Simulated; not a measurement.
Species: neutral nobelium. Configuration: [Rn] 5f14 7s2 (the NIST ground configuration). Calculated with a radial shooting solver on a logarithmic mesh with Libxc functionals: scalar-relativistic Kohn-Sham, LDA (Slater exchange, VWN5 correlation), spin-polarised, spherical densities, finite nucleus; Fermi nuclear charge, rms radius 5.9 fm (estimated from 0.836 A^(1/3) + 0.57 fm); hard spherical wall at 15 bohr.

Normalised radial functions P(r) = r R(r), r in bohr:

r              5f
0.002138   0.0000
0.002968   0.0000
0.00412    0.0000
0.005719   0.0000
0.007939   0.0001
0.01102    0.0004
0.0153     0.0012
0.02124    0.0037
0.02948    0.0108
0.04093    0.0300
0.05682    0.0758
0.07887    0.1701
0.1095     0.3257
0.152      0.5010
0.211      0.5555
0.2929     0.3089
0.4066    -0.2511
0.5644    -0.8297
0.7835    -1.0563
1.088     -0.8913
1.51      -0.5735
2.096     -0.3019
2.91      -0.1338
4.039     -0.0495
5.607     -0.0143
7.784     -0.0028
10.81     -0.0003
15        0.0000

5f: eigenvalue -5.997 eV, 1 radial node at r = 0.356 bohr, <r> = 1.06 bohr, 90 % of the charge inside 1.72 bohr.

The run behind this took 0.49 s of wall time on one thread (processor not recorded).
